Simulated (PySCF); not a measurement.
Compound: C₃H₇O₂Si (doublet state).
Structure used (GFN2-xTB), in Å, numbered top down from 1:
```xyz
13
C3H7O2Si angstrom
C      2.1523   -1.3461   -0.5331
C      1.3143   -0.3716   -0.6621
Si     0.2629    1.0062   -0.0224
O      0.5617    2.3983   -0.7950
O     -1.3019    0.6640   -0.3335
C     -2.0210   -0.4497    0.0856
H      2.4724   -1.9507   -1.3752
H      2.6124   -1.6379    0.4100
H      0.4781    1.3419    1.3852
H      0.1254    2.5841   -1.6220
H     -1.5229   -1.3743   -0.2191
H     -2.1274   -0.4569    1.1737
H     -3.0107   -0.4068   -0.3710
```

The hyperfine couplings belong to this conformer and change with its torsions.

The species is `C=[C][Si@@H](O)OC` [radical].

Method used: PySCF, UKS B3LYP, pcH-1 on C H O Si, non-relativistic, mean-field spin-orbit, GIAO. Geometry: GFN2-xTB, one conformer, isolated molecule. Couplings are sensitive to structure, and on GFN2-xTB geometries they can be far from those on DFT ones. Stability of the SCF solution: not tested.

Question: What is the g tensor, term by term?

Answer: 
```json
{"Δg (ppm)": "relativistic mass correction", "1": "-128", "2": "-128", "3": "-128"}
{"Δg (ppm)": "gauge correction", "1": "26", "2": "5", "3": "25"}
{"Δg (ppm)": "orbital Zeeman/spin–orbit", "1": "-563", "2": "-158", "3": "587"}
{"Δg (ppm)": "total", "1": "-665", "2": "-282", "3": "483"}
```

So g = 2.00165, 2.00204, 2.00280 and g_iso = 2.00216; the tensor is rhombic: the two nearest values differ by 33 % of g3 − g1. Axes: g1 points within 2° of the C1–C2 bond.

Question: At 9.306 GHz, how far is the centre of the isotropic spectrum from where a free electron (g = 2.002319) resonates?

Answer: B = hν/(g μB) with μB/h = 13.99624 MHz/mT gives 332.06 mT for the free electron and 332.09 mT at g_iso, 0.03 mT higher.

Question: How much does each term add to the isotropic shift?

Answer: The mass correction -128, the orbital-Zeeman/spin–orbit term -45 and the gauge correction 19 ppm, for a total of -155 ppm. The mass correction is the largest in size. The mass correction is the same along every axis, so the anisotropy comes from the other two: their spans along these axes are 21 (gauge) and 1149 ppm (orbital Zeeman/spin–orbit).

Question: In a frozen sample, at which fields do the three g values resonate at 9.5, 34, 94 and 263 GHz (hyperfine left aside), and which band first spreads them over more than twice a line width of 0.3 mT?

Answer: 
```csv
band,GHz,B(g3) mT,B(g2) mT,B(g1) mT,spread mT
X,9.5,338.90,339.03,339.10,0.19
Q,34.0,1212.91,1213.38,1213.61,0.70
W,94.0,3353.34,3354.63,3355.27,1.92
J,263.0,9382.23,9385.82,9387.61,5.38
```

The spread grows in proportion to the frequency. Q band is the first where it exceeds 0.6 mT.

The Mulliken spin populations are largest on C2 (+0.98), C1 (-0.18), H8 (+0.09) and H7 (+0.07). No atom but C2 exceeds +0.15. The positive populations add up to 1.18 and the negative ones to -0.18, together 2S = 1.

The HOMO–LUMO gaps are 5.40 eV among the α and 5.42 eV among the β orbitals.

Hardware: one thread of an AMD EPYC (shared host). Cost: 95 s wall (grids of density and orbitals included), 0.87 GiB resident at most.
